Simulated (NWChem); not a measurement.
Al2H4F2; SMILES of its parts [F][AlH2].[F][AlH2]

```xyz
8

Al     0.0000    -1.4197     0.0000
Al     0.0000     1.4197     0.0000
F      1.1804     0.0000     0.0000
H      0.0000    -2.1049     1.4197
H      0.0000    -2.1049    -1.4197
F     -1.1804     0.0000     0.0000
H      0.0000     2.1049     1.4197
H      0.0000     2.1049    -1.4197
```
Atoms are numbered in this order, from 1.

Results from NWChem. Pople sets run with spherical d functions. STO-3G and 3-21G are far too small for this property and stand as cheap habits. All runs use the structure optimised with PBE0/def2-SVP. B3LYP is NWChem's, with the RPA form of VWN correlation. Field at 589 nm.

```
level              isotropic polarisability (bohr³)  anisotropy (bohr³)
-----------------  --------------------------------  ------------------
B3LYP/STO-3G                                   22.0                13.2
B3LYP/6-31G*                                      …                   …
B3LYP/def2-SVP                                 44.9                17.7
B3LYP/def2-SVPD                                55.3                11.5
B3LYP/aug-cc-pVDZ                              55.9                11.8
```

Task: What belongs in the gaps?

Result: 
- B3LYP/6-31G*, isotropic polarisability (bohr³): 42.8
- B3LYP/6-31G*, anisotropy (bohr³): 15.7
